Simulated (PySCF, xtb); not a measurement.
Al(H)2(Cl)(NH3) (AlClH5N), SMILES N.[AlH2][Cl] (of its parts, which are bonded in the computed structure), neutral, multiplicity 1.

xtb with GFN2-xTB at its own geometry gives an orbital gap of 6.46 eV and a dipole moment of 5.90 D.

The structure is a stationary point at ωB97X-D3(BJ)/def2-TZVP.

**Question.** What does PBE0/def2-TZVPD (PySCF) give? (The exact figures need the calculation; the answer reports its results.)

**Answer.** gap 6.78 eV (levels -7.58 and -0.80 eV), dipole 5.83 D.
